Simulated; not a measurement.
Species: Pa2+. Configuration: [Rn] 5f2 6d1 (the NIST ground configuration). All-electron calculation, scalar-relativistic Kohn-Sham, r2SCAN, spin-unpolarised, spherical densities, finite nucleus; meta-GGA in the generalised Kohn-Sham scheme; Fermi nuclear charge, rms radius 5.6995 fm; hard spherical wall at 3 bohr. Program: a radial shooting solver on a logarithmic mesh with Libxc functionals.

Local quantities along the radius. ELF = 1/(1 + alpha^2) is the electron localisation function; alpha = (tau - tau_W)/tau_unif compares the Pauli kinetic energy density with that of the uniform gas; -r V(r) is the screened charge that the Kohn-Sham potential presents (atomic units). tau is taken from the large components.

r (bohr)    ELF    alpha  -r V(r)
0.00109   1.000  0.02204    90.37
0.001249  0.999  0.02352    90.27
0.001431  0.999  0.02531    90.15
0.001653  0.999  0.02763    90.01
0.001893  0.999  0.03034    89.86
0.002169  0.999  0.03369    89.68
0.002485  0.999  0.03790    89.48
0.002847  0.998  0.04326    89.25
0.003262  0.997  0.05017    88.99
0.003737  0.997  0.05925    88.70
0.004282  0.995  0.07138    88.37
0.004906  0.992  0.08791    87.99
0.00562   0.988   0.1109    87.57
0.006439  0.980   0.1436    87.09
0.007377  0.965   0.1909    86.56
0.008452  0.936   0.2607    85.97
0.009683  0.883   0.3640    85.30
0.01109   0.790   0.5153    84.53
0.01271   0.655   0.7265    83.63
0.01468   0.497    1.007    82.57
0.01682   0.385    1.265    81.50
0.01927   0.336    1.405    80.38
0.02207   0.356    1.346    79.11
0.02529   0.438    1.133    77.70
0.02897   0.558   0.8900    76.21
0.03319   0.668   0.7051    74.56
0.03803   0.732   0.6047    72.72
0.04357   0.741   0.5915    70.71
0.04992   0.686   0.6759    68.54
0.05719   0.564   0.8789    66.16
0.06552   0.421    1.173    63.62
0.07507   0.350    1.363    60.91
0.086     0.395    1.238    58.17
0.09853   0.531   0.9404    55.36
0.1129    0.660   0.7171    52.35
0.1304    0.708   0.6429    48.98
0.1494    0.640   0.7501    45.64
0.1711    0.459    1.086    42.17
0.1961    0.310    1.490    38.68
0.2246    0.345    1.377    35.34
0.2573    0.532   0.9377    32.15
0.2948    0.683   0.6807    28.91
0.3378    0.716   0.6293    25.75
0.387     0.639   0.7521    22.70
0.4434    0.460    1.084    19.86
0.5079    0.318    1.465    17.34
0.5819    0.362    1.326    15.08
0.6667    0.548   0.9086    13.15
0.7638    0.651   0.7329    11.24
0.8751    0.601   0.8141    9.485
1.003     0.455    1.093    7.892
1.158     0.347    1.372    6.513
1.327     0.396    1.234    5.514
1.52      0.556   0.8942    4.684
1.741     0.678   0.6899    4.062
1.995     0.692   0.6665    3.622
2.286     0.579   0.8529    3.283
2.619     0.252    1.723    2.179

On this mesh the ELF has minima near r = 0.019, 0.075, 0.20, 0.51, 1.2 bohr, which separate the shells, and maxima near 0.044 (0.74), 0.13 (0.71), 0.34 (0.72), 0.76 (0.65), 2.0 (0.69).

The run behind this took 0.18 s of wall time on one thread of Arm Neoverse N1. The host was shared with other jobs, which can slow a run.
